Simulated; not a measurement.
The gradient vanishes at this geometry of H6O2Si3.

```xyz
11

O     -1.4812     0.2600     0.1085
Si    -0.4879     1.4500     0.7185
O      1.0789     0.9356     0.4834
Si     1.4185    -0.5414    -0.2503
Si    -0.8526    -1.1407    -0.5832
H     -0.7465     1.6209     2.1764
H     -0.7150     2.7225    -0.0238
H      2.2375    -0.3156    -1.4824
H      2.2066    -1.4008     0.6879
H     -1.3136    -1.2524    -2.0026
H     -1.3449    -2.3381     0.1675
```
Charge 0, spin multiplicity 1.

Is this stationary point a minimum or a saddle point for PBE/def2-TZVP, restricted? Give the evidence from the Hessian.

Minimum. Harmonic wavenumbers (cm⁻¹): 98, 110, 303, 357, 374, 420 (the lowest ones).
